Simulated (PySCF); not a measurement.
CBrF₂, charge +1, singlet, geometry from GFN2-xTB (a state made from the parent by changing its charge); CASSCF(2,3)/STO-3G (PySCF).

PySCF was given this input:
```python
from pyscf import gto, scf, mcscf
import numpy

mol = gto.Mole()
mol.atom = '''
    F    -1.574804   -0.984391    0.069684
    C    -0.849563    0.042296    0.006770
    F    -1.470768    1.131965   -0.096877
    Br    0.928787   -0.045198    0.005832
'''
mol.basis = 'sto-3g'
mol.charge = 1
mol.spin = 0
mol.verbose = 4
mol.build()

mf = scf.RHF(mol)
mf.kernel()
mc = mcscf.CASSCF(mf, 3, 2)
mc.fix_spin_(ss=0.0)
mc.kernel()
occ = numpy.linalg.eigvalsh(mc.fcisolver.make_rdm1(mc.ci, mc.ncas, mc.nelecas))[::-1]
ss = mc.fcisolver.spin_square(mc.ci, mc.ncas, mc.nelecas)[0]
print('natural occupations', occ.round(4), ' <S^2>', round(ss, 4))
```

The log (banner, timings and long lists left out):

```
PySCF version 2.14.0

[INPUT] verbose = 4
[INPUT] num. atoms = 4
[INPUT] num. electrons = 58
[INPUT] charge = 1
[INPUT] spin (= nelec alpha-beta = 2S) = 0
[INPUT] symmetry False subgroup None
[INPUT] Mole.unit = angstrom
[INPUT] Symbol           X                Y                Z      unit          X                Y                Z       unit  Magmom
[...]
nuclear repulsion = 252.631182949578
number of shells = 17
number of NR pGTOs = 99
number of NR cGTOs = 33
basis = sto-3g
ecp = {}

******** <class 'pyscf.scf.hf.RHF'> ********
method = RHF
initial guess = minao
damping factor = 0
level_shift factor = 0
DIIS = <class 'pyscf.scf.diis.CDIIS'>
diis_start_cycle = 1
diis_space = 8
diis_damp = 0
SCF conv_tol = 1e-09
SCF conv_tol_grad = None
SCF max_cycles = 50
direct_scf = True
direct_scf_tol = 1e-13
Set gradient conv threshold to 3.16228e-05
Initial guess from minao.
init E= -2775.20814264961
[...]
cycle= 1 E= -2777.58537836789  delta_E= -2.38  |g|= 0.86  |ddm|=  2.8
[...]
cycle= 2 E= -2777.80839806557  delta_E= -0.223  |g|= 0.427  |ddm|= 1.91
[...]
cycle= 3 E= -2777.86789536557  delta_E= -0.0595  |g|= 0.0373  |ddm|= 0.616
[...]
cycle= 4 E= -2777.8689248511  delta_E= -0.00103  |g|= 0.00913  |ddm|= 0.104
[...]
cycle= 5 E= -2777.86902207989  delta_E= -9.72e-05  |g|= 0.00409  |ddm|= 0.0308
[...]
cycle= 6 E= -2777.86904506512  delta_E= -2.3e-05  |g|= 0.000912  |ddm|= 0.0203
[...]
cycle= 7 E= -2777.86904617563  delta_E= -1.11e-06  |g|= 0.000237  |ddm|= 0.00439
[...]
cycle= 8 E= -2777.86904624262  delta_E= -6.7e-08  |g|= 5.32e-05  |ddm|= 0.00116
[...]
cycle= 9 E= -2777.86904624501  delta_E= -2.4e-09  |g|= 6.57e-06  |ddm|= 0.000169
[...]
cycle= 10 E= -2777.86904624505  delta_E= -3.5e-11  |g|= 7.35e-07  |ddm|= 2.23e-05
[...]
Extra cycle  E= -2777.86904624505  delta_E= -5.91e-12  |g|= 2.58e-07  |ddm|= 1.52e-06
converged SCF energy = -2777.86904624505

******** <class 'pyscf.mcscf.mc1step.CASSCF'> ********
CAS (1e+1e, 3o), ncore = 28, nvir = 2
max_cycle_macro = 50
max_cycle_micro = 4
conv_tol = 1e-07
conv_tol_grad = None
orbital rotation max_stepsize = 0.02
orbital rotation threshold for CI restart = 0.01
augmented hessian ah_max_cycle = 30
augmented hessian ah_conv_tol = 1e-12
augmented hessian ah_linear dependence = 1e-14
augmented hessian ah_level shift = 1e-08
augmented hessian ah_start_tol = 2.5
augmented hessian ah_start_cycle = 3
augmented hessian ah_grad_trust_region = 3
kf_trust_region = 3
kf_interval = 4
ci_response_space = 4
ci_grad_trust_region = 3
with_dep4 0
natorb = False
canonicalization = True
sorting_mo_energy = False
ao2mo_level = 2
internal_rotation = False
******** <class 'pyscf.fci.addons.SpinPenaltyFCISolver'> ********
max. cycles = 50
conv_tol = 1e-08
davidson only = True
linear dependence = 1e-12
level shift = 0.001
max iter space = 12
nroots = 1
pspace_size = 400
spin = None
CASCI E = -2777.86978100627  S^2 = 0.0000000
Set conv_tol_grad to 0.000316228
macro iter   1 ( 21 JK    4 micro), CASSCF E = -2777.86983524610  dE = -5.42398298e-05  S^2 = 0.0000000
               |grad[o]|=0.00162  |grad[c]|=0.000813  |ddm|=0.000287  |maxRot[o]|=0.115
macro iter   2 ( 21 JK    4 micro), CASSCF E = -2777.86984374881  dE = -8.50270771e-06  S^2 = 0.0000000
               |grad[o]|=0.000641  |grad[c]|=0.00158  |ddm|=0.00111  |maxRot[o]|=0.0618
macro iter   3 (  7 JK    2 micro), CASSCF E = -2777.86986445889  dE = -2.07100784e-05  S^2 = 0.0000000
               |grad[o]|=0.000348  |grad[c]|=0.00303  |ddm|=0.000515  |maxRot[o]|=0.0697
macro iter   4 (  7 JK    2 micro), CASSCF E = -2777.86990135699  dE = -3.68981009e-05  S^2 = 0.0000000
               |grad[o]|=0.000321  |grad[c]|=0.00415  |ddm|=0.00168  |maxRot[o]|=0.0699
macro iter   5 (  7 JK    2 micro), CASSCF E = -2777.86995368083  dE = -5.23238446e-05  S^2 = 0.0000000
               |grad[o]|=0.000361  |grad[c]|=0.00499  |ddm|=0.00202  |maxRot[o]|=0.0699
macro iter   6 (  7 JK    2 micro), CASSCF E = -2777.87001964430  dE = -6.59634666e-05  S^2 = 0.0000000
[...]
macro iter  32 ( 21 JK    4 micro), CASSCF E = -2777.87118917548  dE = -2.26272459e-06  S^2 = 0.0000000
               |grad[o]|=0.00169  |grad[c]|=0.00927  |ddm|=0.00578  |maxRot[o]|=0.00189
macro iter  33 ( 21 JK    4 micro), CASSCF E = -2777.87119136860  dE = -2.19311960e-06  S^2 = 0.0000000
               |grad[o]|=0.0017  |grad[c]|=0.00928  |ddm|=0.00578  |maxRot[o]|=0.00184
macro iter  34 ( 21 JK    4 micro), CASSCF E = -2777.87119349511  dE = -2.12650775e-06  S^2 = 0.0000000
               |grad[o]|=0.0017  |grad[c]|=0.00928  |ddm|=0.00577  |maxRot[o]|=0.00179
macro iter  35 ( 21 JK    4 micro), CASSCF E = -2777.87119555773  dE = -2.06262303e-06  S^2 = 0.0000000
               |grad[o]|=0.00171  |grad[c]|=0.00929  |ddm|=0.00576  |maxRot[o]|=0.00175
macro iter  36 ( 21 JK    4 micro), CASSCF E = -2777.87119755897  dE = -2.00124396e-06  S^2 = 0.0000000
               |grad[o]|=0.00171  |grad[c]|=0.00929  |ddm|=0.00575  |maxRot[o]|=0.00171
macro iter  37 ( 21 JK    4 micro), CASSCF E = -2777.87119950118  dE = -1.94220638e-06  S^2 = 0.0000000
               |grad[o]|=0.00172  |grad[c]|=0.0093  |ddm|=0.00574  |maxRot[o]|=0.00166
macro iter  38 ( 21 JK    4 micro), CASSCF E = -2777.87120138653  dE = -1.88535023e-06  S^2 = 0.0000000
               |grad[o]|=0.00172  |grad[c]|=0.0093  |ddm|=0.00574  |maxRot[o]|=0.00162
macro iter  39 ( 21 JK    4 micro), CASSCF E = -2777.87120321708  dE = -1.83054908e-06  S^2 = 0.0000000
               |grad[o]|=0.00173  |grad[c]|=0.00931  |ddm|=0.00573  |maxRot[o]|=0.00158
macro iter  40 ( 21 JK    4 micro), CASSCF E = -2777.87120499475  dE = -1.77767379e-06  S^2 = 0.0000000
               |grad[o]|=0.00173  |grad[c]|=0.00931  |ddm|=0.00572  |maxRot[o]|=0.00155
macro iter  41 ( 21 JK    4 micro), CASSCF E = -2777.87120672142  dE = -1.72666751e-06  S^2 = 0.0000000
               |grad[o]|=0.00173  |grad[c]|=0.00931  |ddm|=0.00572  |maxRot[o]|=0.00151
macro iter  42 ( 21 JK    4 micro), CASSCF E = -2777.87120839881  dE = -1.67738426e-06  S^2 = 0.0000000
               |grad[o]|=0.00174  |grad[c]|=0.00932  |ddm|=0.00571  |maxRot[o]|=0.00147
macro iter  43 ( 21 JK    4 micro), CASSCF E = -2777.87121002854  dE = -1.62973447e-06  S^2 = 0.0000000
               |grad[o]|=0.00174  |grad[c]|=0.00932  |ddm|=0.0057  |maxRot[o]|=0.00144
macro iter  44 ( 21 JK    4 micro), CASSCF E = -2777.87121161224  dE = -1.58369949e-06  S^2 = 0.0000000
               |grad[o]|=0.00174  |grad[c]|=0.00933  |ddm|=0.0057  |maxRot[o]|=0.0014
macro iter  45 ( 21 JK    4 micro), CASSCF E = -2777.87121315139  dE = -1.53914698e-06  S^2 = 0.0000000
               |grad[o]|=0.00175  |grad[c]|=0.00933  |ddm|=0.00569  |maxRot[o]|=0.00137
macro iter  46 ( 21 JK    4 micro), CASSCF E = -2777.87121464745  dE = -1.49606603e-06  S^2 = 0.0000000
               |grad[o]|=0.00175  |grad[c]|=0.00933  |ddm|=0.00569  |maxRot[o]|=0.00134
macro iter  47 ( 21 JK    4 micro), CASSCF E = -2777.87121610180  dE = -1.45434387e-06  S^2 = 0.0000000
               |grad[o]|=0.00175  |grad[c]|=0.00934  |ddm|=0.00568  |maxRot[o]|=0.00131
macro iter  48 ( 21 JK    4 micro), CASSCF E = -2777.87121751574  dE = -1.41394594e-06  S^2 = 0.0000000
               |grad[o]|=0.00175  |grad[c]|=0.00934  |ddm|=0.00567  |maxRot[o]|=0.00127
macro iter  49 ( 21 JK    4 micro), CASSCF E = -2777.87121889060  dE = -1.37485858e-06  S^2 = 0.0000000
               |grad[o]|=0.00175  |grad[c]|=0.00934  |ddm|=0.00567  |maxRot[o]|=0.00125
macro iter  50 ( 21 JK    4 micro), CASSCF E = -2777.87122022755  dE = -1.33694857e-06  S^2 = 0.0000000
               |grad[o]|=0.00176  |grad[c]|=0.00934  |ddm|=0.00566  |maxRot[o]|=0.00122
1-step CASSCF not converged,  50 macro (929 JK 183 micro) steps
CASSCF canonicalization
Density matrix diagonal elements [1.99751002e+00 1.03184073e-04 2.38679111e-03]
CASSCF energy = -2777.87122022755
CASCI E = -2777.87122022755  E(CI) = -2.66003767746770  S^2 = 0.0000000
natural occupations [1.9975e+00 2.4000e-03 1.0000e-04]  <S^2> 0.0
```

The run did not converge; its last values are not results.
